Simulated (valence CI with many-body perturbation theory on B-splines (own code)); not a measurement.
# Energy levels of Lv12+

Computed by relativistic CI+MBPT: four valence electrons over a frozen Dirac-Fock core [Rn] 5f14, radial functions for each j: 9 s, 9 p, 10 d, 8 f, 5 g, 3 h, 1 i, with the one-electron correlation potential Σ1, the two-electron term Σ2, the three-electron term Σ3, Breit, model QED; selected CI, second order for the rest, scaled by the run's own slope (own B-spline code, finite nucleus).

No measured spectrum was set against this ion. As an estimate, terms of the open shell hold to 2 to 4 % of their energy, and close levels can change places. Core correlation moves these levels by up to 16000 cm⁻¹, and in measured spectra 5 to 20 % of such shifts remained as error; rates that hang on mixing are uncertain with them. The list stops below the first excitations out of the core. The start configuration was taken from a lighter ion of the sequence.

Levels 46 to 66 of 66, with energies above the lowest level, (6d3/2^4) J=0. "Leading %" is the weight of the configuration and term that name the level; weights of strongly mixed levels are sums over their largest components and can fall short. In the jj column 3d3/2^4 stands for four electrons in 3d with j = 3/2. Lifetimes count E1, E2, E3, M1 and M2 decay at the calculated energies, and are blank where another channel may lead or the interval is too uncertain; long ones can be off by a factor of two.

| No. | Configuration | Term | J | E (cm⁻¹) | Leading % | Lifetime | Leading jj |
| --- | --- | --- | --- | --- | --- | --- | --- |
| 46 | 6d3 7s | 3P | 0 | 301570 | 97 | 14.8 μs | 6d3/2^2 6d5/2 7s (95 %) |
| 47 | 6d3 7s | 5P | 3 | 311900 | 48 | 14.5 μs | 6d3/2^2 6d5/2 7s (86 %) |
| 48 | 6d3 7s | 3F | 2 | 324080 | 34 | 12.0 μs | 6d3/2^2 6d5/2 7s (93 %) |
| 49 | 6d3 7s | 5F | 4 | 338110 | 54 | 14.7 μs | 6d3/2 6d5/2^2 7s (91 %) |
| 50 | 6d3 7s | 5F | 5 | 341820 | 51 | 15.8 μs | 6d3/2 6d5/2^2 7s (93 %) |
| 51 | 6d3 7s | 3F | 3 | 346570 | 36 | 12.4 μs | 6d3/2 6d5/2^2 7s (93 %) |
| 52 | 6d3 7s | 3P | 1 | 349840 | 42 | 14.0 μs | 6d3/2 6d5/2^2 7s (96 %) |
| 53 | 6d3 7s | 3D | 2 | 350280 | 34 | 12.8 μs | 6d3/2 6d5/2^2 7s (96 %) |
| 54 | 6d3 7s | 3H | 6 | 354550 | 99 | 14.2 μs | 6d3/2 6d5/2^2 7s (99 %) |
| 55 | 6d3 7s | 3F | 3 | 354700 | 41 | 12.0 μs | 6d3/2 6d5/2^2 7s (91 %) |
| 56 | 6d3 7s | 3F | 4 | 355260 | 46 | 11.3 μs | 6d3/2 6d5/2^2 7s (99 %) |
| 57 | 6d3 7s | 3P | 1 | 360140 | 52 | 11.0 μs | 6d3/2 6d5/2^2 7s (94 %) |
| 58 | 6d3 7s | 3P | 0 | 363340 | 97 | 9.18 μs | 6d3/2 6d5/2^2 7s (95 %) |
| 59 | 6d3 7p | 3F° | 2 | 363940 | 40 | 362 ps | 6d3/2^3 7p1/2 (97 %) |
| 60 | 6d3 7s | 3D | 3 | 364200 | 50 | 11.9 μs | 6d3/2 6d5/2^2 7s (96 %) |
| 61 | 6d3 7s | 1H | 5 | 364410 | 66 | 11.9 μs | 6d3/2 6d5/2^2 7s (97 %) |
| 62 | 6d3 7s | 3P | 2 | 366110 | 37 | 9.99 μs | 6d3/2 6d5/2^2 7s (93 %) |
| 63 | 6d3 7s | 3F | 4 | 366140 | 75 | 11.8 μs | 6d3/2 6d5/2^2 7s (97 %) |
| 64 | 6d3 7s | 3F | 2 | 372160 | 36 | 11.0 μs | 6d3/2 6d5/2^2 7s (94 %) |
| 65 | 6d3 7p | 3D° | 1 | 374650 | 42 | 38.5 ps | 6d3/2^3 7p1/2 (96 %) |
| 66 | 6d3 7s | 1F | 3 | 374820 | 67 | 11.2 μs | 6d3/2 6d5/2^2 7s (92 %) |

The run behind this needed 5.8 min (wall time) on one thread of Intel Xeon at 2.3 GHz. The host was shared, so the time is rough.
